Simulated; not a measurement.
The numbers below are computed, except where a source is named.
No I, configuration [Rn] 5f14 7s2.

Code: a radial shooting solver on a logarithmic mesh with Libxc functionals. Model: scalar-relativistic Kohn-Sham, PBEsol, spin-unpolarised, spherical densities, finite nucleus; Fermi nuclear charge, rms radius 5.9 fm (estimated from 0.836 A^(1/3) + 0.57 fm).

Energy parts (hartree):
part                       energy
total                 -36533.2955
kinetic                45139.8222
electron-nucleus      -94519.2091
Hartree                13409.3998
exchange-correlation    -563.3084

Orbitals (lengths in bohr, moments of r in powers of bohr):
1s: occ. 2; eigenvalue (hartree) -5508.411; <r^4> 1.107e-07
2s: occ. 2; eigenvalue (hartree) -1073.221; <r^4> 0.00001433
2p: occ. 6; eigenvalue (hartree) -854.5349; <r^4> 0.00001474
3s: occ. 2; eigenvalue (hartree) -279.4669; <r^4> 0.0005042
3p: occ. 6; eigenvalue (hartree) -220.1420; <r^4> 0.0006591
3d: occ. 10; eigenvalue (hartree) -176.6666; <r^4> 0.0005178
4s: occ. 2; eigenvalue (hartree) -75.15435; <r^4> 0.009692
4p: occ. 6; eigenvalue (hartree) -55.86255; <r^4> 0.01432
4d: occ. 10; eigenvalue (hartree) -39.29701; <r^4> 0.01752
4f: occ. 14; eigenvalue (hartree) -22.75572; <r^4> 0.01738
5s: occ. 2; eigenvalue (hartree) -17.34420; <r^4> 0.1542
5p: occ. 6; eigenvalue (hartree) -11.11115; <r^4> 0.2664
5d: occ. 10; eigenvalue (hartree) -5.38455; <r^4> 0.5099
6s: occ. 2; eigenvalue (hartree) -2.34276; <r^4> 3.853
6p: occ. 6; eigenvalue (hartree) -0.94501; <r^4> 12.05
5f: occ. 14; eigenvalue (hartree) -0.21505; <r^4> 5.084
7s: occ. 2; eigenvalue (hartree) -0.15228; <r^4> 421.7
7p: occ. 0; eigenvalue (hartree) -0.02796; <r^4> 4087

The highest occupied level is 7s at -4.144 eV. Summed over all electrons, <r^2> = 84.49 bohr^2, which gives a Langevin (diamagnetic) susceptibility term of -66.9 x 10^-6 cm^3/mol.

Cost: the run behind this took 0.19 s of wall time on one thread (processor not recorded).
